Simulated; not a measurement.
Reactions of C2H7NSi2, SMILES `N=C=C[SiH2][SiH3]`.

Computed with an electronic-structure code on PBE0-D4/def2-TZVP structures; ΔE is electronic, products minus reactants. CBS: MP2 limit from def2 TZ/QZ plus the TZ coupled-cluster correction, frozen cores. This one scheme is used for every species, atoms too. For atomizations the MP2-based limit and the directly extrapolated one differ by several kJ/mol either way, and by 10 to 25 for some Ge, Se and Sn compounds, so smaller differences from it don't rank the levels. Functionals use def2-TZVPP. B3LYP here is the variant with VWN-RPA as its local correlation; programs differ in this. No spin–orbit coupling; open shells (•) take unrestricted orbitals. Spin–orbit coupling would lower the free atoms: a little for C, Si. Bonds to Ge, Se, Zn are less sure, by a few kJ/mol each and by 10 to 20 or more in all where they break to atoms, as the def2 sets lack core-valence functions. Scalar relativity is left out up to krypton. Each species was taken in one conformer, which may not be the lowest.

```json
{"reaction": "`N=C=C[SiH2][SiH3]` + `[SiH3]C[SeH]` → `[SiH3]C[Se][SiH3]` + `N=C=C[SiH3]`", "CCSD(T)/CBS(def2) (kcal/mol)": "?"}
{"reaction": "`N=C=C[SiH2][SiH3]` + `FCOCF` → `FCO[SiH2][SiH3]` + `N=C=CCF`", "CCSD(T)/CBS(def2) (kcal/mol)": "-13.6"}
{"reaction": "`N=C=C[SiH2][SiH3]` + `[OH][Zn][O][SiH3]` → `[SiH3][O][Zn][O][SiH3]` + `N=C=C[SiH3]`", "CCSD(T)/CBS(def2) (kcal/mol)": "?"}
{"reaction": "`N=C=C[SiH2][SiH3]` + `N=CO` → `N=C(O)[SiH2][SiH3]` + `C=C=N`", "CCSD(T)/CBS(def2) (kcal/mol)": "7.4"}
{"reaction": "`N=C=C[SiH2][SiH3]` + `[OH][GeH2][O][SiH3]` → `[SiH3][O][GeH2][O][SiH3]` + `N=C=C[SiH3]`", "CCSD(T)/CBS(def2) (kcal/mol)": "-23.8"}
{"reaction": "`N=C=C[SiH2][SiH3]` + H₂ → `N=C=C[SiH3]` + SiH₄", "CCSD(T)/CBS(def2) (kcal/mol)": "-4.5"}
{"reaction": "`N=C=C[SiH2][SiH3]` → 2 C• + 7 H• + N• + 2 Si•", "CCSD(T)/CBS(def2) (kcal/mol)": "1013.4"}
{"reaction": "`N=C=C[SiH2][SiH3]` + H₂O → `N=C=CO` + `[SiH3][SiH3]`", "CCSD(T)/CBS(def2) (kcal/mol)": "?"}
{"reaction": "`N=C=C[SiH2][SiH3]` + H₂S → `[SiH3][SiH2]S` + `C=C=N`", "CCSD(T)/CBS(def2) (kcal/mol)": "-7.9"}
{"reaction": "`N=C=C[SiH2][SiH3]` + CH₃OH → `COC=C=N` + `[SiH3][SiH3]`", "CCSD(T)/CBS(def2) (kcal/mol)": "28.8"}
```

Task: Fill in the missing values. (Estimate.)

Result: Computed: `N=C=C[SiH2][SiH3]` + `[SiH3]C[SeH]` → `[SiH3]C[Se][SiH3]` + `N=C=C[SiH3]`: -13.9 kcal/mol; `N=C=C[SiH2][SiH3]` + `[OH][Zn][O][SiH3]` → `[SiH3][O][Zn][O][SiH3]` + `N=C=C[SiH3]`: -25.2 kcal/mol; `N=C=C[SiH2][SiH3]` + H₂O → `N=C=CO` + `[SiH3][SiH3]`: +33.1 kcal/mol.

Largest T1 diagnostic: 0.016, for `[OH][Zn][O][SiH3]`.

Wall times of runs on species here (2 to 13 atoms): PBE0-D4/def2-TZVPP single point (23 runs), 0.05 to 4.8 s each on 2 to 8 threads, plus one NVIDIA H100 GPU for one of the runs; PBE0-D4/def2-TZVP relaxation (23 runs), 0.15 s to 2.5 min each on 2 to 8 threads, plus one NVIDIA H100 GPU for one of the runs; CCSD(T)/def2-TZVPP single point (21 runs), 0.1 s to 3.6 min each on 2 to 8 threads; PBE0-D4/def2-TZVP vibrational analysis (19 runs), 0.15 s to 2.7 min each on 2 to 8 threads, plus one NVIDIA H100 GPU for one of the runs. They ran on various AMD EPYC, Arm Neoverse and Intel Xeon processors (where recorded). Some hosts and some GPUs were shared, so the times are rough. The program was a development build.
